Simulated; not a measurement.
Single points on trans-[VCl2(ox)2]2- (VC4Cl2O8²⁻).

```yaml
crystal:
  periodic: [false, false, false]
  atoms:
    - {symbol: C, position_ang: [2.476053, 1.359486, -0.005485]}
    - {symbol: C, position_ang: [1.355061, 2.478174, -0.006739]}
    - {symbol: C, position_ang: [-2.476067, -1.360011, 0.005474]}
    - {symbol: C, position_ang: [-1.354605, -2.478136, 0.006802]}
    - {symbol: Cl, position_ang: [0.001861, 0.005187, 2.354302]}
    - {symbol: Cl, position_ang: [-0.002757, -0.004265, -2.354191]}
    - {symbol: O, position_ang: [1.934186, 0.168267, -0.002806]}
    - {symbol: O, position_ang: [3.671893, 1.629761, -0.007867]}
    - {symbol: O, position_ang: [1.622579, 3.674668, -0.009478]}
    - {symbol: O, position_ang: [0.164831, 1.934054, -0.004146]}
    - {symbol: O, position_ang: [-1.934718, -0.168557, 0.002634]}
    - {symbol: O, position_ang: [-3.671708, -1.630714, 0.007339]}
    - {symbol: O, position_ang: [-1.621623, -3.674663, 0.009707]}
    - {symbol: O, position_ang: [-0.164615, -1.933571, 0.004421]}
    - {symbol: V, position_ang: [-0.000351, 0.000339, 0.000052]}
basis:
  gaussian: {orbitals: def2-TZVP, initial_orbitals: start.molden}
total_charge: -2
magnetization: {spin_polarized: true, initial_magnetization: 1}
hamiltonian: {xc: pbe}
correlation: {method: rpa}
scf: {omitted_lower_state_checks: [starts]}
```

The file start.molden holds the orbitals of an earlier run on this structure, at another level or in another basis.

```sh
$ dft run in.yaml --threads 2 --pin off --events-out ev --progress --plain --max-ram 22528MiB --backend cuda --devices 0, --max-vram 18GiB
```

Shortened log:

```
Functional definition: PBE
3277 factors; integrals over basis functions are off by at most 8.6e-4 eV
mean field evaluation 1: about -71239.0103 eV, gradient 1.5e1 eV
mean field evaluation 2: about -71239.5929 eV, gradient 7.5e-1 eV
mean field evaluation 4: about -71239.5992 eV, gradient 1.5e-1 eV
mean field evaluation 8: about -71239.5993 eV, gradient 1.7e-5 eV
mean field -71239.59925767 eV, -2618.0069847846 hartree, gradient 1.1e-6 eV, S^2 0.765589; 0 other end points of the search recorded, 0 dependent functions left out
27 core orbitals not correlated: weight in the atoms' cores, before any rotation towards them, 1.000 or more for the frozen orbitals, at most 0.000 for the correlated occupied ones
reference -71091.43583976 eV, -2612.5620796052 hartree; 47, 46 occupied and 417, 418 virtual orbitals, 3277 factors
Total energy: -71226.93094011 eV, -2617.5414327012 hartree
Checks for a lower state left out: starts
```

Run time 7 s (2 threads of AMD EPYC 7R13 on a shared host and a share (18 GiB) of an NVIDIA H100 80GB HBM3), peak host memory 2.7 GiB.

First input, but with `gaussian: {orbitals: def2-TZVP, fitting: {mean_field: def2-universal-jkfit}, initial_orbitals: start.molden}`, `hamiltonian: {xc: r2scan, dispersion: d4}`, `output: {orbitals: {seedname: orbitals}}` and without the key `correlation` (abridged; 6 s):

```
Functional definition: r2SCAN
mean field -71264.91799185 eV, -2618.9374311040 hartree, gradient 2.1e-6 eV, S^2 0.773465
Total energy: -71265.11787036 eV, -2618.9447765038 hartree
Checks for a lower state left out: starts
```

The first input with `gaussian: {orbitals: def2-TZVP, fitting: {mean_field: def2-universal-jkfit}, initial_orbitals: start.molden}`, `hamiltonian: {xc: pbe0, dispersion: d4}`, `output: {orbitals: {seedname: orbitals}}` and without the key `correlation` (abridged; 6 s):

```
Functional definition: PBE0
mean field -71239.98751316 eV, -2618.0212529107 hartree, gradient 6.8e-6 eV, S^2 0.763544
Total energy: -71240.61417505 eV, -2618.0442823104 hartree
Checks for a lower state left out: starts
```

As the first input, with `gaussian: {orbitals: def2-TZVP, fitting: {mean_field: def2-universal-jkfit}, initial_orbitals: start.molden}`, `hamiltonian: {xc: lda}`, `output: {orbitals: {seedname: orbitals}}` and without the key `correlation` (abridged; 4 s):

```
Functional definition: SPW92
mean field evaluation 16: about -70987.2548 eV, gradient 2.7e-6 eV
mean field -70987.25483268 eV, -2608.7334982115 hartree, gradient 2.7e-6 eV, S^2 0.766259
Total energy: -70987.25488486 eV, -2608.7335001291 hartree
Checks for a lower state left out: starts
```

First input, but with `gaussian: {orbitals: def2-SVP, initial_orbitals: start.molden}`, `hamiltonian: {xc: pbe0, dispersion: d4}`, `output: {orbitals: {seedname: orbitals}}` and without the key `correlation` (abridged; 51 s, on the CPU threads alone):

```
Functional definition: PBE0
mean field -71203.69423098 eV, -2616.6874993913 hartree, gradient 6.3e-6 eV, S^2 0.766576
Total energy: -71204.32091506 eV, -2616.7105296062 hartree
Checks for a lower state left out: starts
```

The first input with `correlation: {method: mp2}`, `output: {orbitals: {seedname: orbitals}}` and without the key `hamiltonian` (abridged; 6 s):

```
Functional definition: HF
mean field -71099.88188075 eV, -2612.8724658868 hartree, gradient 9.8e-6 eV, S^2 0.763248
27 core orbitals not correlated: weight in the atoms' cores, before any rotation towards them, 1.000 or more for the frozen orbitals, at most 0.000 for the correlated occupied ones
second order -88.69290207 eV of doubles, -0.00000000 eV of singles
Total energy: -71188.57478283 eV, -2616.1318699198 hartree
Checks for a lower state left out: starts
```

First input, but with `gaussian: {orbitals: def2-SVP, initial_orbitals: start.molden}`, `hamiltonian: {xc: pbe, dispersion: d4}`, `output: {orbitals: {seedname: orbitals}}` and without the key `correlation` (abridged; 39 s, on the CPU threads alone):

```
Functional definition: PBE
mean field -71203.10328027 eV, -2616.6657823531 hartree, gradient 9.9e-6 eV, S^2 0.768499
Total energy: -71203.82454833 eV, -2616.6922884653 hartree
Checks for a lower state left out: starts
```

Geometry: PBE-D4/def2-SVP.

Correlated methods freeze 27 core orbitals; core or outer-core shells of V are correlated, in sets that lack core-valence functions. Single mean-field runs in def2-TZVP are fitted with def2-universal-jkfit. A multiply charged anion in the gas phase is held together partly by the finite basis. At r2SCAN-D4/def2-TZVP, LDA (SPW92)/def2-TZVP, PBE-D4/def2-SVP the highest occupied level of the charge -2 doublet lies above zero (up to 2.45 eV). The electron is either unbound and held by the finite basis, or the level is raised by self-interaction error. At LDA (SPW92)/def2-TZVP the gap within one spin of the charge -2 doublet nearly closes, so an electron or hole may be smeared out by delocalisation error. Another isomer (doublet) lies 0.17 eV lower at PBE0-D4/def2-TZVP; other spin states weren't run for this one.
